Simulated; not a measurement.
Consider the alkene loss: `BOC(C)C` → `BO` + `C=CC`.

Program: an electronic-structure code. Geometries: PBE0-D4/def2-TZVP. ΔE: electronic, gas phase. CBS: MP2 limit from def2 TZ/QZ plus the TZ coupled-cluster correction, frozen cores. This one scheme is used for every species. DFT in def2-TZVPP. B3LYP here is the variant with VWN-RPA as its local correlation; programs differ in this. One conformer a species, not always the lowest.

Question: Is it downhill or uphill in electronic energy at CCSD(T)/CBS, and by how much? (An estimate is asked.)

Answer: The calculation gave: Uphill: ΔE = +0.78 eV.

Question: What do these levels give: PBE-D4, BLYP-D4, ωB97X-V, PBE-QIDH, revPBE, BLYP, B3LYP, r2SCANh, LC-ωPBE, HF/def2-TZVPP, SCS-MP2/def2-QZVPP, HF/CBS(def2)? (Estimate.)

Answer: the program gave: PBE-D4 0.84, BLYP-D4 0.65, ωB97X-V 0.94, PBE-QIDH 0.93, revPBE 0.54, BLYP 0.45, B3LYP 0.60, r2SCANh 0.87, LC-ωPBE 0.94, HF/def2-TZVPP 0.57, SCS-MP2/def2-QZVPP 0.76, HF/CBS(def2) 0.57 eV.

Question: What do rigid-rotor, harmonic-oscillator terms from PBE0-D4/def2-TZVP frequencies (298.15 K, 1 bar) make of the CCSD(T)/CBS value? (Estimate.)

Answer: the program gave: ΔZPE = -0.14 eV, ΔH = +0.69 eV, ΔS = 165 J/(mol·K), ΔG = +0.17 eV.

Largest T1 diagnostic among the species: 0.014.

At CCSD(T), def2-SVP lies +0.11 eV from the extrapolated value and def2-TZVPP +0.00 eV. In def2-TZVPP, CCSD(T) changes the Hartree–Fock value by +0.22 eV (the triples alone add +0.01 eV) and MP2 changes it by +0.26 eV. From r2SCAN to r2SCAN0 (25 % exact exchange), in def2-TZVPP and without D4, ΔE moves by +0.05 eV.

Wall times of runs on species here (5 to 14 atoms): BLYP-D4/def2-TZVPP single point (3 runs), 0.65 to 1.9 s each; PBE-D4/def2-TZVPP single point (3 runs), 0.75 to 2.3 s each; wB97X-V/def2-TZVPP single point (3 runs), 2.3 to 7 s each; CCSD(T)/def2-TZVPP single point (3 runs), 2.5 s to 3.6 min each; MP2/def2-QZVPP single point (2 runs), 7.5 to 31 s each; PBE0-D4/def2-TZVP vibrational analysis (3 runs), 13 s to 2.8 min each. They ran on 2 to 4 threads (processor not recorded). The program was a development build.
